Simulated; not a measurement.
Reactions of `N[SiH2]C[SiH2]N`.

Computed with an electronic-structure code on PBE0-D4/def2-TZVP structures; ΔE is electronic, products minus reactants. CBS: MP2 limit from def2 TZ/QZ plus the TZ coupled-cluster correction, frozen cores. This one scheme is used for every species. DFT in def2-TZVPP. B3LYP here is the variant with VWN-RPA as its local correlation; programs differ in this. For Se outer-core shells are correlated without core-valence functions, which leaves a few kJ/mol of doubt a bond. Scalar relativity is left out up to krypton. One conformer a species, not always the lowest.

```csv
reaction,CCSD/CBS(def2) (kJ/mol),B3LYP-D4 (kJ/mol),ωB97X-V (kJ/mol)
`N[SiH2]C[SiH2]N` → `C[SiH2]N` + `N[SiH]`,167,161,178
`N[SiH2]C[SiH2]N` + `N[Si@H](F)S[Si@@H](N)O` → `N[SiH2]S[SiH](N)O` + `N[SiH2]C[SiH](N)F`,-16,-16,-16
`N[SiH2]C[SiH2]N` + `CC1=C(F)C1` → `N[SiH2]C[SiH](N)F` + `CC1=CC1`,-269,-254,-253
`N[SiH2]C[SiH2]N` + `C[SiH2]O` → `C[SiH2]O[SiH2]N` + `C[SiH2]N`,-120,-118,-115
`N[SiH2]C[SiH2]N` + H₂ → `C[SiH2]N` + `N[SiH3]`,-8,-4,-6
`N[SiH2]C[SiH2]N` → `CN[SiH2][SiH2]N`,111,102,104
`N[SiH2]C[SiH2]N` + `[SiH3][SeH]` → `N[SiH2][Se][SiH3]` + `C[SiH2]N`,-65,-63,-61
`N[SiH2]C[SiH2]N` + HCl → `N[SiH2]CCl` + `N[SiH3]`,86,84,83
`N[SiH2]C[SiH2]N` + `N[Si](O)(O)O` → `N[SiH2][Si](N)(O)O` + `N[SiH2]CO`,266,249,251
`N[SiH2]C[SiH2]N` + NH₃ → `NC[SiH2]N` + `N[SiH3]`,109,106,104
```

**Question.** Give the CCSD(T)/CBS values in the same order. (Best estimate.)

**Answer.** Computed: 170, -17, -266, -116, -2, 111, -65, 87, 263, 112 kJ/mol.

Largest T1 diagnostic: 0.015, for `N[SiH]`.

Wall times of runs on species here (2 to 15 atoms): PBE0-D4/def2-TZVPP single point (22 runs), 0.05 to 15 s each on 2 to 4 threads, plus one NVIDIA H100 GPU for 6 of the runs; PBE0-D4/def2-TZVP vibrational analysis (13 runs), 0.15 s to 3.1 min each on 2 to 4 threads. They ran on various AMD EPYC, Arm Neoverse and Intel Xeon processors (where recorded). Some hosts and some GPUs were shared, so the times are rough. The program was a development build.
